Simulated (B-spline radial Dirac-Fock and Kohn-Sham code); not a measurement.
The computed values come from a radial B-spline solver: Dirac-Fock (average of configuration) total-energy differences with a finite nucleus, the Breit interaction including its frequency dependence, and self-energy and vacuum-polarisation corrections. Electron correlation is not included.

**Question.** An atom or ion in its tabulated ground configuration has these computed binding energies (the last is its least bound level). Which is it?

| level | binding energy (eV) |
| --- | --- |
| L1 | 10230.8 |
| M1 | 2698.9 |
| M2 | 2483.7 |
| N2 | 814.7 |
| N4 | 618.7 |
| N5 | 609.7 |
| N6,7 | 436.8 |

**Answer.** Er¹⁸⁺: Z = 68 with 50 electrons, [Kr] 4d10 4f4.

**Question.** Identify the element and charge state from the binding energies below (tabulated ground configuration; the least bound level is included).

```csv
level,binding energy (eV)
K,81911.8
L1,18879.8
L2,18346.8
L3,16684.6
M1,7710.1
```

**Answer.** Ir⁶⁵⁺: Z = 77 with 12 electrons, [Ne] 3s2. The hydrogen-like estimate √(E/Ry) = 77.6 for the K level lies 0.6 above Z (screening lowers it, relativity raises it); the outermost level, at 7710.1 eV, points to the charge.

**Question.** Identify the element and charge state from the binding energies below (tabulated ground configuration; the least bound level is included).

```
level  binding energy (eV)
   2s              27597.7
2p1/2              26835.4
2p3/2              22997.3
   3s              10699.2
3p1/2              10384.0
3p3/2               9381.8
   3d               8893.3
```

**Answer.** U⁷²⁺: Z = 92 with 20 electrons, [Ar] 3d2.
